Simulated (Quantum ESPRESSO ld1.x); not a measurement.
The numbers below are computed, except where a source is named.
Ra37+, 51 electrons, occupied as [Kr] 4d10 4f5. Code: ld1.x of Quantum ESPRESSO 7.5. Model: Dirac Kohn-Sham, revPBE, spin-unpolarised, spherical densities, point nucleus; open shells are shared between the two j in proportion to 2j + 1.

Spin-orbit splittings of the eigenvalues, e(l+1/2) - e(l-1/2), with zeta = 2 splitting/(2l+1) and mean radii in bohr:

| shell | occ. | splitting (eV) | zeta (eV) | <r> j=l-1/2 | <r> j=l+1/2 |
|---|---|---|---|---|---|
| 2p | 6 | 3077 | 2051 | 0.04920 | 0.05889 |
| 3p | 6 | 706.8 | 471.2 | 0.1474 | 0.1646 |
| 3d | 10 | 146.7 | 58.66 | 0.1423 | 0.1474 |
| 4p | 6 | 202.9 | 135.2 | 0.3269 | 0.3561 |
| 4d | 10 | ? | ? | 0.3476 | 0.3559 |
| 4f | 5 | 11.42 | 3.262 | 0.3309 | 0.3346 |

Estimate the 4d splitting.

Answer. 40.25 eV (zeta = 16.10 eV).

The calculation behind this needed 0.87 s of wall time on one thread (processor not recorded).
